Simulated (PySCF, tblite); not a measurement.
Isomers of C5H13NSi. Method: GFN2-xTB as coded in tblite; computed harmonic values from a numerical Hessian at the method's own geometry, unscaled. Against measured fundamentals such values can be off by several per cent, at times by over 20. Modes of hydrogen on silicon can be 10 to 20 % off. One conformer each.

Electronic energies: PBE0/pcSseg-1 single points on the GFN2-xTB geometries (PySCF, gas phase).

| SMILES | electronic energy, lowest = 0 (kcal/mol) |
| --- | --- |
| C=CC[SiH2]N(C)C | 24.0 |
| CN[Si@H]1C[C@H](C)C1 | 8.2 |
| C[C@H]1C[C@@H](N[SiH3])C1 | 20.6 |
| CN(C)[C@@H]1CC[SiH2]1 | 38.1 |
| C=CN([SiH3])C(C)C | 22.1 |
| [H]/N=C/C(C)(C)[SiH2]C | 18.7 |
| CC[C@H]1C[Si@H](N)C1 | 0.0 |

Q: How do GFN2-xTB zero-point energies change the relative energies?

A: 
```json
{"SMILES": "CC[C@H]1C[Si@H](N)C1", "ZPE (kcal/mol)": "107.6", "of it from modes above 1550 cm⁻¹": "56.0", "electronic (kcal/mol)": "0.0", "with ZPE, lowest = 0 (kcal/mol)": "0.0", "lowest mode (cm⁻¹)": "38", "rings": "1"}
{"SMILES": "CN[Si@H]1C[C@H](C)C1", "ZPE (kcal/mol)": "107.6", "of it from modes above 1550 cm⁻¹": "55.2", "electronic (kcal/mol)": "8.2", "with ZPE, lowest = 0 (kcal/mol)": "8.3", "lowest mode (cm⁻¹)": "52", "rings": "1"}
{"SMILES": "[H]/N=C/C(C)(C)[SiH2]C", "ZPE (kcal/mol)": "104.3", "of it from modes above 1550 cm⁻¹": "56.5", "electronic (kcal/mol)": "18.7", "with ZPE, lowest = 0 (kcal/mol)": "15.4", "lowest mode (cm⁻¹)": "60", "rings": "0"}
{"SMILES": "C[C@H]1C[C@@H](N[SiH3])C1", "ZPE (kcal/mol)": "105.2", "of it from modes above 1550 cm⁻¹": "53.1", "electronic (kcal/mol)": "20.6", "with ZPE, lowest = 0 (kcal/mol)": "18.2", "lowest mode (cm⁻¹)": "45", "rings": "1"}
{"SMILES": "C=CN([SiH3])C(C)C", "ZPE (kcal/mol)": "103.6", "of it from modes above 1550 cm⁻¹": "55.6", "electronic (kcal/mol)": "22.1", "with ZPE, lowest = 0 (kcal/mol)": "18.1", "lowest mode (cm⁻¹)": "43", "rings": "0"}
{"SMILES": "C=CC[SiH2]N(C)C", "ZPE (kcal/mol)": "104.4", "of it from modes above 1550 cm⁻¹": "55.9", "electronic (kcal/mol)": "24.0", "with ZPE, lowest = 0 (kcal/mol)": "20.8", "lowest mode (cm⁻¹)": "47", "rings": "0"}
{"SMILES": "CN(C)[C@@H]1CC[SiH2]1", "ZPE (kcal/mol)": "105.8", "of it from modes above 1550 cm⁻¹": "52.9", "electronic (kcal/mol)": "38.1", "with ZPE, lowest = 0 (kcal/mol)": "36.3", "lowest mode (cm⁻¹)": "83", "rings": "1"}
```

The zero-point energies span 4.0 kcal/mol, from `C=CN([SiH3])C(C)C` to `CN[Si@H]1C[C@H](C)C1`. The lowest isomer stays, but the order above it changes.

Q: And how do the electronic energies of GFN2-xTB itself compare?

A: `CC[C@H]1C[Si@H](N)C1` 18.0; `CN[Si@H]1C[C@H](C)C1` 18.5; `[H]/N=C/C(C)(C)[SiH2]C` 36.4; `C[C@H]1C[C@@H](N[SiH3])C1` 0.0; `C=CN([SiH3])C(C)C` 6.8; `C=CC[SiH2]N(C)C` 23.6; `CN(C)[C@@H]1CC[SiH2]1` 33.0 kcal/mol, lowest = 0. Against the energies above, taken from the same isomer `CC[C@H]1C[Si@H](N)C1`, the largest difference is 38.6 kcal/mol.

Q: What do entropy and thermal enthalpy add at 298.15 K and 1 bar (rigid rotor, harmonic oscillator, one conformer each)?

A: 
```tsv
SMILES	point group	symmetry number	S (cal/(mol K))	H − H(0) (kcal/mol)	ZPE + H − H(0) − TS (kcal/mol)
CC[C@H]1C[Si@H](N)C1	C1	1	94.8	6.62	85.9
CN[Si@H]1C[C@H](C)C1	C1	1	95.2	6.64	85.9
[H]/N=C/C(C)(C)[SiH2]C	C1	1	98.7	7.29	82.2
C[C@H]1C[C@@H](N[SiH3])C1	C1	1	94.1	6.38	83.5
C=CC[SiH2]N(C)C	C1	1	100.6	7.21	81.6
CN(C)[C@@H]1CC[SiH2]1	C1	1	91.0	6.30	84.9
```

Not tabulated: `C=CN([SiH3])C(C)C` (point group not settled).

Wall-clock times with 20 atoms in the input: PBE0/pcSseg-1 NMR shielding in PySCF (7 runs), 23 s to 1.7 min each. They ran on one thread of various Arm Neoverse and Intel Xeon processors. Each time covers all that its run computed. The hosts were shared, so the times are rough.
